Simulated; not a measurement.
Reactions of `[NH2][Ge]([NH2])([NH2])[F]`.

Program: an electronic-structure code. Geometries: PBE0-D4/def2-TZVP. ΔE: electronic, gas phase. CCSD(T)/CBS is the MP2 limit (def2-TZVPP, def2-QZVPP) plus CCSD(T) − MP2 in def2-TZVPP, frozen cores. This one scheme is used for every species, atoms too. Functionals use def2-TZVPP. Open shells (•) are unrestricted, without spin–orbit coupling. Spin–orbit coupling would lower the free atoms: a little for F; clearly for Ge. Bonds to Ge are less sure, by a few kJ/mol each and by 10 to 20 or more in all where they break to atoms, as the def2 sets lack core-valence functions. Scalar relativity is left out up to krypton. One conformer a species, not always the lowest.

```json
{"reaction": "`[NH2][Ge]([NH2])([NH2])[F]` + CH₄ → `[CH3][Ge]([NH2])([NH2])[NH2]` + H–F", "ωB97M-V (kcal/mol)": "25.5"}
{"reaction": "`[NH2][Ge]([NH2])([NH2])[F]` + H₂ → `[NH2][GeH]([NH2])[NH2]` + H–F", "ωB97M-V (kcal/mol)": "18.2"}
{"reaction": "`[NH2][Ge]([NH2])([NH2])[F]` + H₂O → `[NH2][Ge]([NH2])([OH])[F]` + NH₃", "ωB97M-V (kcal/mol)": "-7.0"}
{"reaction": "`[NH2][Ge]([NH2])([NH2])[F]` → `[NH2][Ge][F]` + `NN`", "ωB97M-V (kcal/mol)": "58.7"}
{"reaction": "`[NH2][Ge]([NH2])([NH2])[F]` → F• + Ge• + 6 H• + 3 N•", "ωB97M-V (kcal/mol)": "905.4"}
{"reaction": "`[NH2][Ge]([NH2])([NH2])[F]` + NH₃ → `[NH2][Ge]([NH2])([NH2])[NH2]` + H–F", "ωB97M-V (kcal/mol)": "17.3"}
{"reaction": "`[NH2][Ge]([NH2])([NH2])[F]` + H–F → `[NH2][Ge]([NH2])([F])[F]` + NH₃", "ωB97M-V (kcal/mol)": "-14.7"}
```

Q: Give the CCSD(T)/CBS values in the same order. (Best estimate.)

A: Computed: 23.1, 16.7, -6.0, 63.1, 907.6, 15.2, -12.7 kcal/mol.

Largest T1 diagnostic: 0.014, for `[NH2][Ge][F]`.

Wall-clock times of runs on species here (2 to 14 atoms): PBE0-D4/def2-TZVPP single point (13 runs), 0.05 to 11 s each on 2 to 4 threads, plus one NVIDIA H100 GPU for 2 of the runs; PBE0-D4/def2-TZVP vibrational analysis (12 runs), 0.15 s to 3.2 min each on 2 to 4 threads, plus one NVIDIA H100 GPU for one of the runs. They ran on various AMD EPYC, Arm Neoverse and Intel Xeon processors (where recorded). Some hosts and some GPUs were shared, so the times are rough. The program was a development build.
